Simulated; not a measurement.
Species: Rh15+. Configuration: [Ar] 3d10 4s2. Method: scalar-relativistic Kohn-Sham, LDA (Slater exchange, VWN5 correlation), spin-unpolarised, spherical densities, finite nucleus; Fermi nuclear charge, rms radius 4.4945 fm; computed with a radial shooting solver on a logarithmic mesh with Libxc functionals.

Unscreened Slater integrals over Kohn-Sham orbitals (hartree). Empty in this configuration: 4p.

F0(4s,4s): 1.0469
F0(4s,3d): 1.3181
G2(4s,3d): 0.12313
F0(4s,3p): 1.3054
G1(4s,3p): 0.12325
F0(4s,3s): 1.3038
G0(4s,3s): 0.092471
F0(4s,4p): 1.0257
G1(4s,4p): 0.70089
F0(3d,3d): 2.5063
F2(3d,3d): 1.2488
F4(3d,3d): 0.79666
F0(3d,3p): 2.3962
F2(3d,3p): 1.1596
G1(3d,3p): 1.3350
G3(3d,3p): 0.85638
F0(3d,3s): 2.3872
G2(3d,3s): 1.0139
F0(3d,4p): 1.2807
F2(3d,4p): 0.34858
G1(3d,4p): 0.11713
G3(3d,4p): 0.11571
F0(3p,3p): 2.3321
F2(3p,3p): 1.1754
F0(3p,3s): 2.3229
G1(3p,3s): 1.5291
F0(3p,4p): 1.2684
F2(3p,4p): 0.36434
G0(3p,4p): 0.098441
G2(3p,4p): 0.11895
F0(3s,3s): 2.3177
F0(3s,4p): 1.2660
G1(3s,4p): 0.10587
F0(4p,4p): 1.0063
F2(4p,4p): 0.53201

Cost: the calculation behind this took 3.2 s of wall time on one thread (processor not recorded).
